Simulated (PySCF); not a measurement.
Predicted microwave data (PBE0/pcSseg-1 in PySCF (dipole) on a GFN2-xTB geometry, gas phase) for one isomer of C8H17P:

* Rotational constants: A = 1814, B = 845.2, C = 696.5 MHz
* Dipole components: |μa| = 0.20 D, |μb| = 0.22 D, |μc| = 1.36 D
* Inertial defect: -150.96 u·Å²
* κ: -0.73

Question: Which structure is it? (One computed conformer of each.)
A. `[CH2:1]=[C:2]([CH3:3])[P:4]([CH2:5][CH3:6])[CH2:7][CH2:8][CH3:9]` with C1–C2–P4–C5 118°, C2–P4–C5–C6 -69°, C2–P4–C7–C8 73°, P4–C7–C8–C9 177°
B. `[CH3:1][CH2:2][C@@H:3]([CH3:4])/[P:5]=[CH:6]/[CH:7]([CH3:8])[CH3:9]` with C1–C2–C3–C4 175°, C2–C3–P5–C6 155°, P5–C6–C7–C8 -112°
C. `[CH2:1]=[CH:2][P@@:3](=[CH2:4])([CH3:5])[C@H:6]([CH3:7])[CH2:8][CH3:9]` with C1–C2–P3–C4 80°, C2–P3–C6–C7 -51°, P3–C6–C8–C9 -156°

Answer: A. It is C=C(C)P(CC)CCC, an asymmetric top, point group C1. The candidates at the same level (rigid rotor, commonest isotopes):

| SMILES | A (MHz) | B (MHz) | C (MHz) | μa (D) | μb (D) | μc (D) | Δ (u·Å²) | point group | rotor |
| --- | --- | --- | --- | --- | --- | --- | --- | --- | --- |
| C=C(C)P(CC)CCC | 1814 | 845.2 | 696.5 | 0.20 | 0.22 | 1.36 | -150.96 | C1 | asymmetric top |
| CC[C@@H](C)/P=C/C(C)C | 2440 | 629.3 | 550.3 | 0.21 | 0.30 | 1.13 | -91.82 | C1 | near-prolate asymmetric top |
| C=C[P@@](=C)(C)[C@H](C)CC | 1742 | 975.3 | 843.5 | 0.66 | 2.33 | 1.74 | -209.22 | C1 | asymmetric top |

`CC[C@@H](C)/P=C/C(C)C` has A 35 % too high; `C=C[P@@](=C)(C)[C@H](C)CC` has C 21 % too high. No structure here is proved a minimum.

Time and hardware: 3 timed runs behind this (PBE0/pcSseg-1 NMR shielding; inputs of 26 atoms) took 46 s to 3.5 min of wall time each, on one thread (processor not recorded).
